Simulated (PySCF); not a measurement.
input.py for FrF

Input:

```python
from pyscf import gto, scf, mp

mol = gto.M(
    atom='Fr 0 0 0; F 0 0 2.754',
    basis='cc-pvdz-dk',
    charge=0,
    spin=0,
    symmetry=True,
    verbose=4,
)
mf = scf.RHF(mol)
mf = mf.sfx2c1e()
mf.kernel()
mp.MP2(mf, frozen=35).kernel()
mf.dip_moment()
print('orbital energies (hartree):', mf.mo_energy[..., max(0, mol.nelec[1]-3):mol.nelec[0]+3].round(4))
```

```bash
$ OMP_NUM_THREADS=1 python input.py
```

Output (some set-up lines removed):

```
PySCF version 2.14.0

[INPUT] Symbol           X                Y                Z      unit          X                Y                Z       unit  Magmom
[INPUT]  1 Fr     0.000000000000   0.000000000000   0.000000000000 AA    0.000000000000   0.000000000000   0.000000000000 Bohr   0.0
[INPUT]  2 F      0.000000000000   0.000000000000   2.754000000000 AA    0.000000000000   0.000000000000   5.204305747052 Bohr   0.0

nuclear repulsion = 150.452344281176
point group symmetry = Coov
symmetry origin: [0.         0.         0.48790366]
symmetry axis x: [1. 0. 0.]
symmetry axis y: [0. 1. 0.]
symmetry axis z: [0. 0. 1.]
num. orbitals of irrep A1 = 27
num. orbitals of irrep E1x = 16
num. orbitals of irrep E1y = 16
num. orbitals of irrep E2x = 7
num. orbitals of irrep E2y = 7
num. orbitals of irrep E3x = 1
num. orbitals of irrep E3y = 1
number of shells = 14
number of NR pGTOs = 368
number of NR cGTOs = 75
basis = cc-pvdz-dk
ecp = {}

******** <class 'pyscf.x2c.sfx2c1e.sfX2C1eSymAdaptedRHF'> ********
method = sfX2C1eSymAdaptedRHF
initial guess = minao
damping factor = 0
level_shift factor = 0
DIIS = <class 'pyscf.scf.diis.CDIIS'>
SCF conv_tol = 1e-09
SCF max_cycles = 50

******** <class 'pyscf.x2c.sfx2c1e.SpinFreeX2CHelper'> ********
approx = 1e
xuncontract = 1
Freeze 0 electrons in irreps []
    96 free electrons in irreps A1 E1x E1y E2x E2y E3x E3y
Initial guess from minao.
init E= -24364.3436917553
HOMO (A1) = -0.564781700821368  LUMO (A1) = -0.0518343145590721  gap/eV = 13.95801
cycle= 1 E= -24364.7423066001  delta_E= -0.399  |g|= 0.712  |ddm|= 1.12
HOMO (E1y) = -0.155169786677035  LUMO (A1) = -0.0130372933863008  gap/eV = 3.86762
cycle= 2 E= -24364.7837443752  delta_E= -0.0414  |g|= 0.567  |ddm|= 1.92
HOMO (A1) = -0.344137766719841  LUMO (A1) = -0.00827770334519329  gap/eV = 9.13922
cycle= 3 E= -24364.836876776  delta_E= -0.0531  |g|= 0.0192  |ddm|= 0.829
HOMO (A1) = -0.346645560208444  LUMO (A1) = -0.006951741290953  gap/eV = 9.24354
cycle= 4 E= -24364.8370239931  delta_E= -0.000147  |g|= 0.00327  |ddm|= 0.0743
HOMO (A1) = -0.347880298731391  LUMO (A1) = -0.0067192837461576  gap/eV = 9.28346
cycle= 5 E= -24364.8370325252  delta_E= -8.53e-06  |g|= 0.000639  |ddm|= 0.0185
HOMO (A1) = -0.347794391894428  LUMO (A1) = -0.00671885638025937  gap/eV = 9.28114
cycle= 6 E= -24364.8370329701  delta_E= -4.45e-07  |g|= 0.000124  |ddm|= 0.00369
HOMO (A1) = -0.34780816083015  LUMO (A1) = -0.00671386641274641  gap/eV = 9.28165
cycle= 7 E= -24364.837032992  delta_E= -2.19e-08  |g|= 2.45e-05  |ddm|= 0.0007
HOMO (A1) = -0.347807887167601  LUMO (A1) = -0.00671285789591991  gap/eV = 9.28167
cycle= 8 E= -24364.8370329929  delta_E= -8.69e-10  |g|= 6.05e-06  |ddm|= 0.00019
HOMO (A1) = -0.34780560516807  LUMO (A1) = -0.00671291261406548  gap/eV = 9.28160
Extra cycle  E= -24364.8370329929  delta_E= -3.64e-11  |g|= 2.76e-06  |ddm|= 3.45e-05
converged SCF energy = -24364.8370329929

******** <class 'pyscf.mp.mp2.RMP2'> ********
nocc = 13, nmo = 40
frozen orbitals 35
E(RMP2) = -24365.0525276469  E_corr = -0.215494653955554
E(SCS-RMP2) = -24365.0432861767  E_corr = -0.206253183791211
E_corr(same-spin) = -0.0603927703332151
E_corr(oppo-spin) = -0.155101883622339
Dipole moment(X, Y, Z, Debye):  0.00000,  0.00000, -10.54753
orbital energies (hartree): [-0.348  -0.348  -0.3478 -0.0067  0.0121  0.0121]
```

In short: E(SCF) = -24364.837033 Eh, 8 cycles, E(MP2) − E(SCF) = -0.21549 Eh, μz(SCF) = -10.55 D.

Hardware: Arm Neoverse V2, 1 thread, shared host. Wall time 25 s, peak memory 0.17 GiB.

Stability towards an unrestricted solution was not tested. The bond length is a typed value, not an optimised one.
